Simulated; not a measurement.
All-electron atom: Po30+ in [Xe] (not the ground configuration).

Calculated with a radial shooting solver on a logarithmic mesh with Libxc functionals: Dirac Kohn-Sham, PBE, spin-unpolarised, spherical densities, finite nucleus; Fermi nuclear charge, rms radius 5.5628 fm.

Energy parts (eV):
| part | energy |
|---|---|
| total | -591066.74 |
| kinetic | 696825.98 |
| electron-nucleus | -1439398.33 |
| Hartree | 161201.63 |
| exchange-correlation | -9696.02 |

Orbitals (lengths in bohr, moments of r in powers of bohr):
orbital  occ.  eigenvalue (eV)      <r>  small-component weight
1s1/2       2        -94197.93  0.01554                1.03e-01
2s1/2       2        -17967.94  0.06472                2.39e-02
2p1/2       2        -17319.82  0.05296                2.40e-02
2p3/2       4        -14868.37  0.06214                2.10e-02
3s1/2       2        -5274.592   0.1676                8.14e-03
3p1/2       2        -4983.013   0.1582                8.08e-03
3p3/2       4        -4427.130   0.1744                7.22e-03
3d3/2       4        -3951.342   0.1514                7.07e-03
3d5/2       6        -3834.307   0.1563                6.85e-03
4s1/2       2        -2027.711   0.3508                3.22e-03
4p1/2       2        -1899.777   0.3482                3.14e-03
4p3/2       4        -1737.976   0.3757                2.84e-03
4d3/2       4        -1532.197   0.3674                2.68e-03
4d5/2       6        -1499.467   0.3752                2.61e-03
4f5/2       0        -1247.817   0.3488                2.33e-03
4f7/2       0        -1238.628   0.3522                2.30e-03
5s1/2       2        -999.5113   0.6478                1.42e-03
5p1/2       2        -942.2983   0.6575                1.37e-03
5p3/2       4        -885.6566   0.6977                1.27e-03
5d3/2       0        -794.1425   0.7152                1.17e-03
5d5/2       0        -782.7011   0.7261                1.15e-03
6s1/2       0        -596.1229    1.054                7.72e-04

The highest occupied level is 5p3/2 at -885.66 eV. The configuration is held as typed, so some empty levels lie below it. Summed over all electrons, <r^2> = 7.439 bohr^2, which gives a Langevin (diamagnetic) susceptibility term of -5.89 x 10^-6 cm^3/mol.

The run behind this took 0.17 s of wall time on one thread (processor not recorded).
